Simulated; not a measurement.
Input (LC-wPBE/def2-TZVPD):

Input:
```yaml
crystal:
  periodic: [false, false, false]
  atoms:
    - {symbol: C, position_ang: [-0.82880747, -0.85321887, 0.09333913]}
    - {symbol: C, position_ang: [-0.92924405, 0.62460597, -0.23543664]}
    - {symbol: C, position_ang: [0.34001918, 0.13822213, 0.40950566]}
    - {symbol: N, position_ang: [1.51629915, 0.19488341, -0.33550768]}
    - {symbol: H, position_ang: [-0.64568999, -1.52977438, -0.73414714]}
    - {symbol: H, position_ang: [-1.46790648, -1.24046512, 0.88781194]}
    - {symbol: H, position_ang: [-1.63577576, 1.22445929, 0.33362985]}
    - {symbol: H, position_ang: [-0.82635303, 0.90803235, -1.27729542]}
    - {symbol: H, position_ang: [0.33128085, 0.35172249, 1.50536208]}
    - {symbol: H, position_ang: [2.13854425, -0.53581382, 0.02874361]}
basis:
  gaussian:
    orbitals: def2-TZVPD
hamiltonian:
  xc: {name: LC-wPBE}
total_charge: -1
output: {forces: true}
```

End of the output:

```
WARN dft: RAYON_NUM_THREADS=4 ignored (pool sized by the plan → 4); use --threads N
Functional definition: LC-wPBE
integrals: 0.11 GiB planned
1007 factors; their error is unknown
integrals: 0.14 GiB planned
511 factors; integrals over basis functions are off by at most 1.6e-5 eV
mean field: 1.16 GiB planned
mean field evaluation 1: about -4692.3872 eV, gradient 3.8e1 eV
mean field evaluation 2: about -4692.2932 eV, gradient 4.0e1 eV
mean field evaluation 4: about -4695.5351 eV, gradient 1.9e0 eV
mean field evaluation 8: about -4695.5491 eV, gradient 9.6e-2 eV
mean field evaluation 16: about -4695.5025 eV, gradient 1.5e-3 eV
mean field -4695.50245015 eV, -172.5565323170 hartree, gradient 2.0e-5 eV, S^2 0.000000; 0 other end points of the search recorded, 0 dependent functions left out
the calculation of the forces begins
reference -4695.50245015 eV, -172.5565323173 hartree; 16, 16 occupied and 186, 186 virtual orbitals, 1007 factors
Total energy: -4695.50245015 eV, -172.5565323173 hartree
Atom 0 at    -0.828807    -0.853219     0.093339 Å, force     0.334609     0.604046    -0.018488 eV/Å
Atom 1 at    -0.929244     0.624606    -0.235437 Å, force     0.202359    -0.375414     0.216411 eV/Å
Atom 2 at     0.340019     0.138222     0.409506 Å, force    -0.832004    -0.145750    -0.010581 eV/Å
Atom 3 at     1.516299     0.194883    -0.335508 Å, force     0.189530    -0.312501     0.159220 eV/Å
Atom 4 at    -0.645690    -1.529774    -0.734147 Å, force     0.003421     0.020446     0.003380 eV/Å
Atom 5 at    -1.467906    -1.240465     0.887812 Å, force     0.098663     0.037020    -0.025140 eV/Å
Atom 6 at    -1.635776     1.224459     0.333630 Å, force     0.018512    -0.025271    -0.002440 eV/Å
Atom 7 at    -0.826353     0.908032    -1.277295 Å, force     0.027973    -0.012110     0.020115 eV/Å
Atom 8 at     0.331281     0.351722     1.505362 Å, force     0.082592    -0.012696    -0.228962 eV/Å
Atom 9 at     2.138544    -0.535814     0.028744 Å, force    -0.125656     0.222231    -0.113514 eV/Å
Dipole moment:    -0.904234    -0.241283     0.376577 e Å
```
